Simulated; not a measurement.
Coupled-cluster diagnostics for the cluster Si₆O⁺.

Geometry of the doublet (r2SCAN-D4/def2-SVP):

```xyz
7

O     1.6080    0.2955   -0.9183
Si    1.3378    0.2254    0.7717
Si   -1.6976   -0.8932   -1.6141
Si   -1.2421   -0.4529    0.6513
Si    0.0231    0.7820   -1.3500
Si   -0.4067    1.8166    0.7287
Si    0.3774   -1.7734    1.7308
```

Correlated methods freeze 31 core orbitals. In CCSD on the charge 1 doublet the largest single amplitude is 0.23, so its Hartree–Fock determinant may place the open shell otherwise than the density functionals do. Another isomer (doublet) lies 0.54 eV lower at PBE0-D4/def2-TZVP; other spin states weren't run for this one.

(1) Estimate the CCSD(T) correlation energy, the shares of MP2 and (T), T1 and the reference's ⟨S²⟩ for: charge 1, doublet, own geometry in def2-SVP; and the rough time on 4 threads of Arm Neoverse V2 on a shared host.

## Answers

(1) 
```
                          state     basis  correlation (eV)  MP2 share (%)  (T) share (%)     T1  ⟨S²⟩ (pure)  wall time                                          remarks
charge 1, doublet, own geometry  def2-SVP           -21.112           86.8            6.7  0.070  1.47 (0.75)       21 s  large T1 (0.070), spin-contaminated (⟨S²⟩ 1.47)
```
Customary marks for T1 are 0.02 (closed shells), 0.045 (open shells) and about 0.05 (3d metals). T1 exceeds 0.02 in 1 of 1 rows and 0.045 in 1; the higher it lies, the less the single-reference result can be trusted.
